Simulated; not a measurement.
Consider the formal hydrolysis of a Zn–Cl bond: `[SiH3][N]([SiH3])[Zn][Cl]` + H₂O → `[OH][Zn][N]([SiH3])[SiH3]` + HCl.

Calculated with an electronic-structure code (gas phase, PBE0-D4/def2-TZVP geometries, no zero-point term in ΔE). CCSD(T)/CBS is the MP2 limit (def2-TZVPP, def2-QZVPP) plus CCSD(T) − MP2 in def2-TZVPP, frozen cores. This one scheme is used for every species. DFT in def2-TZVPP. Scalar relativity is left out up to krypton. One conformer a species, not always the lowest.

`[SiH3][N]([SiH3])[Zn][Cl]`:

Cartesian coordinates in Å:
```
Si -0.505 1.485 -0.487
N 0.195 -0.018 -0.008
Si -0.720 -1.369 0.553
Zn 2.007 -0.190 -0.107
Cl 4.080 -0.387 -0.220
H 0.597 2.412 -0.874
H -1.284 2.108 0.619
H -1.419 1.328 -1.652
H 0.230 -2.464 0.902
H -1.520 -1.030 1.762
H -1.660 -1.874 -0.486
```

H₂O:

Cartesian coordinates in Å:
```
O 0.349 0.170 0.031
H 0.117 -0.596 -0.498
H -0.466 0.427 0.467
```

`[OH][Zn][N]([SiH3])[SiH3]`:

Cartesian coordinates in Å:
```
O -2.574 -0.113 2.315
Zn -1.244 -0.064 1.154
N 0.047 0.024 -0.129
Si 0.901 1.508 -0.329
Si 0.368 -1.390 -1.062
H -2.334 -0.381 3.204
H 2.365 1.341 -0.105
H 0.718 2.078 -1.694
H 0.382 2.492 0.665
H -0.531 -2.483 -0.593
H 1.780 -1.844 -0.912
H 0.122 -1.168 -2.515
```

HCl:

```xyz
2

Cl   -0.222    0.385    0.459
H     0.222   -0.385   -0.459
```

```json
{"level": "r2SCAN0-D4", "ΔE (kJ/mol)": "101.6", "difference from CCSD(T)/CBS": "3.6"}
{"level": "CAM-B3LYP-D4", "ΔE (kJ/mol)": "91.4", "difference from CCSD(T)/CBS": "-6.6"}
{"level": "B2PLYP", "ΔE (kJ/mol)": "90.5", "difference from CCSD(T)/CBS": "-7.5"}
{"level": "PBE", "ΔE (kJ/mol)": "87.0", "difference from CCSD(T)/CBS": "-11.0"}
{"level": "revPBE", "ΔE (kJ/mol)": "88.0", "difference from CCSD(T)/CBS": "-10.0"}
{"level": "r2SCAN", "ΔE (kJ/mol)": "92.3", "difference from CCSD(T)/CBS": "-5.7"}
{"level": "PBE0", "ΔE (kJ/mol)": "98.1", "difference from CCSD(T)/CBS": "0.1"}
{"level": "BHLYP", "ΔE (kJ/mol)": "102.0", "difference from CCSD(T)/CBS": "4.0"}
{"level": "HF/def2-TZVPP", "ΔE (kJ/mol)": "116.2", "difference from CCSD(T)/CBS": "18.2"}
{"level": "MP2/def2-QZVPP", "ΔE (kJ/mol)": "94.1", "difference from CCSD(T)/CBS": "-3.9"}
{"level": "CCSD(T)/CBS", "ΔE (kJ/mol)": "98.0", "difference from CCSD(T)/CBS": "0"}
```

Largest T1 diagnostic among the species: 0.016.

From r2SCAN to r2SCAN0 (25 % exact exchange), in def2-TZVPP and without D4, ΔE moves by +8.9 kJ/mol. At CCSD(T), def2-SVP lies −5.9 kJ/mol from the extrapolated value and def2-TZVPP −7.3 kJ/mol.

CCSD(T)/CBS has its own doubt, a few kJ/mol, so smaller differences from it don't rank the levels.

Wall-clock times of runs on species here (2 to 12 atoms): CCSD(T)/def2-SVP single point (2 runs), 0.1 to 0.15 s each on 2 threads; PBE0-D4/def2-TZVPP single point (4 runs), 0.2 to 6.5 s each on 2 to 4 threads; CCSD(T)/def2-QZVPP single point (2 runs), 0.95 to 1.4 s each on 2 threads; r2SCAN0-D4/def2-TZVPP single point (4 runs), 0.4 to 8.5 s each on 2 to 4 threads; B3LYP-D4/def2-TZVPP single point (4 runs), 0.25 to 11 s each on 2 to 4 threads; PBE0-D4/def2-TZVP vibrational analysis (4 runs), 0.8 s to 3.1 min each on 2 to 4 threads. They ran on AMD EPYC 9R45 or Intel Xeon Platinum 8375C (where recorded). Some hosts were shared with other jobs. The program was a development build.
